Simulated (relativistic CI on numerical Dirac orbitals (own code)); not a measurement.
Radial parameters of Pa XXII

Method of calculation: Dirac-Coulomb-Breit CI, separate exchange-only KLI orbitals for each configuration, model QED (radiative potential, 1s self-energy scaled to tabulated hydrogen-like ionisation energies), unscaled Slater integrals (own radial code, finite nucleus).

Slater integrals F^k, G^k are unscaled and averaged over j, outside the closed core [Kr] 4d10 4f14; ζ comes from projecting the Hamiltonian with its Breit term on Σ l·s of the shell.

- 5s2 5p6 5d2: F^2(5d,5d) = 132280, F^4(5d,5d) = 91427, ζ(5d) = 31610 cm⁻¹; <r>(5d) = 0.7943, <r^2>(5d) = 0.7079 (bohr units).
- 5s2 5p6 5d 5f: ζ(5d) = 31798, F^2(5d,5f) = 120200, F^4(5d,5f) = 81709, G^1(5d,5f) = 148550, G^3(5d,5f) = 94882, G^5(5d,5f) = 69167, ζ(5f) = 4414.2 cm⁻¹; <r>(5d) = 0.7939, <r^2>(5d) = 0.7075, <r>(5f) = 0.8994, <r^2>(5f) = 0.9158 (bohr units).
- 5s2 5p5 5d3: ζ(5p) = 311640, F^2(5d,5d) = 132390, F^4(5d,5d) = 91500, F^2(5p,5d) = 137360, G^1(5p,5d) = 170420, G^3(5p,5d) = 108830, ζ(5d) = 31791 cm⁻¹; <r>(5p) = 0.7147, <r^2>(5p) = 0.5712, <r>(5d) = 0.7934, <r^2>(5d) = 0.7065 (bohr units).

(1) Give the Racah parameters of the d shell in 5s2 5p6 5d2.

In this model ζ of a weakly bound d, f or g electron outside closed shells comes out too small, for d by up to a factor of two or three and at times with the wrong sign; that of an outer p electron is too small as well.

Averages of the first 10 configurations, taken without configuration mixing, which lowers the lowest level and can move excited configurations by several eV; other configurations of the list can lie among them:

| Configuration | Parity | States | Average energy above the lowest level (eV) |
| --- | --- | --- | --- |
| 5s2 5p6 5d2 | even | 45 | 15.1 |
| 5s2 5p6 5d 5f | odd | 140 | 140.2 |
| 5s2 5p5 5d3 | odd | 720 | 139.6 |
| 5s2 5p6 5d 6s | even | 20 | 129.8 |
| 5s2 5p6 5d 5g | even | 180 | 243.0 |
| 5s 5p6 5d3 | even | 240 | 248.1 |
| 5s2 5p5 5d2 5f | even | 3780 | 263.5 |
| 5s2 5p6 5d 6p | odd | 60 | 172.5 |
| 5s2 5p6 5f 6s | odd | 28 | 256.3 |
| 5s2 5p6 6s 6p | odd | 12 | 288.8 |

## Answers

(1) B = F²/49 − 5F⁴/441 = 1663 cm⁻¹ and C = 35F⁴/441 = 7256 cm⁻¹.

The calculation behind this took 2.9 s of wall time on one thread of Arm Neoverse N1. The host was shared with other jobs, which can slow a run.
